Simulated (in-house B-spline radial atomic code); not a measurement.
Successive ionisation energies of darmstadtium; each step leads to the configuration of the next row (after the last: [Kr] 4d8). NIST's values go from ground level to ground level; the uncertainty of those that are theory runs from under 0.1 % in few-electron ions to several per cent in heavy many-electron ones. Computed with a B-spline radial code for spherical atoms: non-relativistic Hartree-Fock, average of the configuration, point nuclei.

For ions that NIST doesn't list, the configuration is carried over from the isoelectronic series.

This level leaves out relativity, spin-orbit splitting included, which matters for heavy ions.

```
  ion  configuration  ionisation energy (eV)  tabulated value (eV)  computed minus tabulated (eV)  highest orbital  largest mean radius (bohr)
Ds59+  [Kr] 4d10 4f5                  3732.3                     -                              -               4f                     0.27408
Ds60+  [Kr] 4d10 4f4                  3830.6                     -                              -               4f                     0.27304
Ds61+  [Kr] 4d10 4f3                  3929.9                     -                              -               4f                     0.27201
Ds62+  [Kr] 4d10 4f2                  4030.2                     -                              -               4f                     0.27098
Ds63+  [Kr] 4d10 4f1                  4131.4                     -                              -               4f                     0.26995
Ds64+      [Kr] 4d10                  4601.8                  4590                             12               4d                     0.26892
Ds65+       [Kr] 4d9                  4692.9                  4680                             13               4d                     0.26809
```

Cost: 8 timed runs behind this took 0.04 to 0.17 s of wall time each (median 0.08 s), on one thread (processor not recorded).
